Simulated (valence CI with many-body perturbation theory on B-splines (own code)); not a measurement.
## Ladder of approximations for Lv42+

Calculated by configuration interaction combined with many-body perturbation theory (CI+MBPT): six valence electrons over a frozen Dirac-Fock core [Xe] 4f14, a basis of 7 s, 7 p, 8 d, 6 f, 4 g, 1 h functions for each j, with the one-electron correlation potential Σ1 (screened to all orders), the two-electron term Σ2, the three-electron term Σ3, Breit, model QED; selected single and double excitations, second order for the rest, scaled by the run's own slope (own B-spline code, finite nucleus).

The last digits are not significant, and no measured levels were compared; by estimate large intervals hold to a few tenths of a per cent, small ones and those within an open d or f shell to about a per cent. Among the levels kept, up to 540 cm⁻¹ of a level comes from second order outside the variational space, and about a tenth of that is noise between levels of different J, which matters for small intervals. The list stops below the first excitations out of the core. Only levels of the ground parity were solved; by the run's estimate the other parity begins above the list, which can be wrong where configurations are misplaced. The start configuration was taken from a lighter ion of the sequence.

Each rung adds one term. CI alone is the Dirac-Coulomb CI over the frozen core; QED comes last and gives the full result, which names the levels. Energies are above (5d3/2^4 5d5/2^2) J=4 on the same rung, in cm⁻¹.

Levels are named by their leading jj configuration (3d3/2^4 stands for four electrons in 3d with j = 3/2), which in mixed levels can hold well under half, so a name can repeat and another be missing. Letters in brackets count levels of one name in rising energy.

```
                    Level  CI alone    + Σ1    + Σ2    + Σ3  + Breit    Full
    (5d3/2^4 5d5/2^2) J=2     20440   20446   20980   20160    20451   20452
    (5d3/2^4 5d5/2^2) J=0     73197   73230   75385   73405    74113   74115
(5d3/2^3 5d5/2^3) J=3 [a]    367049  369731  373151  373026   368450  369216
(5d3/2^3 5d5/2^3) J=4 [a]    370386  373056  375754  375654   370906  371666
(5d3/2^3 5d5/2^3) J=1 [a]    379583  382262  386755  385936   381559  382315
    (5d3/2^3 5d5/2^3) J=5    396779  399465  400832  400224   394918  395676
    (5d3/2^3 5d5/2^3) J=6    400765  403461  403976  403336   397772  398531
(5d3/2^3 5d5/2^3) J=2 [a]    412689  415369  418450  416706   412097  412859
(5d3/2^3 5d5/2^3) J=3 [b]    417932  420626  423126  421786   416989  417753
    (5d3/2^3 5d5/2^3) J=0    437519  440204  442250  439934   435396  436148
(5d3/2^3 5d5/2^3) J=1 [b]    453373  456076  458436  455905   451606  452363
(5d3/2^3 5d5/2^3) J=4 [b]    458854  461566  463551  461467   456576  457343
(5d3/2^3 5d5/2^3) J=2 [b]    459212  461936  464598  462247   457659  458430
(5d3/2^3 5d5/2^3) J=3 [c]    460154  462851  464647  462332   457718  458481
(5d3/2^2 5d5/2^4) J=2 [a]    750309  755650  763416  762330   753118  754645
(5d3/2^2 5d5/2^4) J=0 [a]    755712  761040  769673  768521   759468  760982
(5d3/2^2 5d5/2^4) J=4 [a]    770555  775900  782287  781090   771394  772917
(5d3/2^2 5d5/2^4) J=3 [a]    774961  780298  786651  785171   775725  777247
    (5d3/2^2 5d5/2^4) J=5    785822  791188  796231  794985   784968  786495
```

Task: How does the ionisation energy move along the ladder, and which term matters most?

Result: CI alone 1601.2, + Σ1 1603.6, + Σ2 1606.8, + Σ3 1606.6, + Breit 1605.8, + QED 1605.8 eV. The largest step is Σ2, 3.2 eV.

Time and hardware: the run behind this took 38 min on one thread of Intel Xeon at 2.3 GHz. The host was shared, so the time is rough.
